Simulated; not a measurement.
Species: He+. Configuration: 1s1 (the NIST ground configuration). All-electron calculation, scalar-relativistic Kohn-Sham, BLYP, spin-polarised, spherical densities, finite nucleus; open shells are filled with parallel spins first; Gaussian nuclear charge, rms radius 1.6755 fm. Program: a radial shooting solver on a logarithmic mesh with Libxc functionals.

Normalised radial functions P(r) = r R(r), r in bohr:

r	1s up
0.03648	0.1941
0.03951	0.2090
0.04246	0.2232
0.046	0.2401
0.04943	0.2562
0.05355	0.2752
0.05755	0.2933
0.06234	0.3147
0.067	0.3350
0.07258	0.3587
0.07799	0.3812
0.08449	0.4075
0.0908	0.4323
0.09836	0.4611
0.1057	0.4882
0.1145	0.5194
0.1231	0.5484
0.1333	0.5817
0.1433	0.6126
0.1552	0.6475
0.1668	0.6796
0.1807	0.7155
0.1942	0.7480
0.2103	0.7839
0.226	0.8157
0.2448	0.8503
0.2631	0.8803
0.285	0.9118
0.3063	0.9383
0.3318	0.9649
0.3566	0.9859
0.3863	1.0055
0.4151	1.0191
0.4497	1.0292
0.4833	1.0334
0.5236	1.0321
0.5626	1.0252
0.6095	1.0107
0.655	0.9914
0.7096	0.9629
0.7625	0.9310
0.826	0.8888
0.8877	0.8451
0.9616	0.7909
1.033	0.7377
1.119	0.6747
1.203	0.6154
1.303	0.5482
1.401	0.4874
1.517	0.4211
1.63	0.3635
1.766	0.3032
1.898	0.2530
2.056	0.2026
2.21	0.1626
2.394	0.1242
2.572	0.0952
2.787	0.0689
2.995	0.0501

1s up: eigenvalue -41.896 eV, 0 radial nodes, <r> = 0.759 bohr, 90 % of the charge inside 1.36 bohr.

Time and hardware: the run behind this took 0.07 s of wall time on one thread (processor not recorded).
